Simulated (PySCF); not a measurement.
# Finite-field polarisability of Xe²⁺ (xenon, charge +2)

[Kr] 4d10 5s2 5p4, high-spin 3P determinant. Computed with PySCF 2.14 in aug-cc-pwCVDZ-PP with ECP28MDF (6s5p4d1f, 48 functions), with a scalar-relativistic core potential. Frozen: 4s2 4p6 4d10. Energy changes in a uniform field (μhartree):

| axis | F (au) | HF | MP2 | CCSD | CCSD(T) |
| --- | --- | --- | --- | --- | --- |
| x | 0.0039 | -98.343 | -96.597 | -96.353 | -96.410 |
| x | 0.0078 | -393.387 | -386.403 | -385.428 | -385.656 |
| y | 0.0039 | -100.694 | -100.353 | -100.665 | -100.727 |
| y | 0.0078 | -402.813 | -401.449 | -402.700 | -402.946 |

By symmetry the remaining axis equals x.

(1) Derive α along x at CCSD(T) from the two fields.

(2) And the mean polarisability at each level?

A double-zeta set is small for polarisabilities.

Results:

(1) With ΔE = −αF²/2 − γF⁴/24, α = −(16 ΔE(F) − ΔE(2F))/(6F²) = 12.68 bohr³.

(2) The components xx, yy, zz at CCSD(T) are 12.68, 13.24, 12.68, the third axis being equal by symmetry to one of the two computed. Means: HF 13.03, MP2 12.87, CCSD 12.86, CCSD(T) 12.87 bohr³.
